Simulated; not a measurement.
Q: All-electron atom: the lawrencium ion Lr2+ in [Xe] 4f14 5d10 5f14 6p6 7s1 7p2 (not the ground configuration). Calculated with a radial shooting solver on a logarithmic mesh with Libxc functionals: Dirac Kohn-Sham, exchange-only B88, spin-unpolarised, spherical densities, finite nucleus; open shells fill j = l - 1/2 first; Fermi nuclear charge, rms radius 5.95 fm (estimated from 0.836 A^(1/3) + 0.57 fm).

Spin-orbit splittings of the eigenvalues, e(l+1/2) - e(l-1/2), with zeta = 2 splitting/(2l+1) and mean radii in bohr:

| shell | occ. | splitting (eV) | zeta (eV) | <r> j=l-1/2 | <r> j=l+1/2 |
|---|---|---|---|---|---|
| 2p | 6 | 6832 | 4555 | 0.03732 | 0.04918 |
| 3p | 6 | 1620 | 1080 | 0.1149 | 0.1361 |
| 3d | 10 | 303.6 | 121.4 | 0.1165 | 0.1225 |
| 4p | 6 | 445.5 | 297.0 | 0.2620 | 0.3018 |
| 4d | 10 | 77.62 | 31.05 | 0.2947 | 0.3059 |
| 4f | 14 | 21.94 | 6.267 | 0.2873 | 0.2926 |
| 5p | 6 | 118.4 | 78.93 | 0.5499 | 0.6329 |
| 5d | 10 | ? | ? | 0.6861 | 0.7137 |
| 5f | 14 | 2.794 | 0.7984 | 0.9391 | 0.9652 |
| 6p | 6 | 20.35 | 13.57 | 1.265 | 1.503 |
| 7p | 2 | 2.890 | 1.927 | 3.200 | 3.722 |

Estimate the 5d splitting.

A: 17.35 eV (zeta = 6.940 eV).

The calculation behind this took 0.22 s of wall time on one thread (processor not recorded).
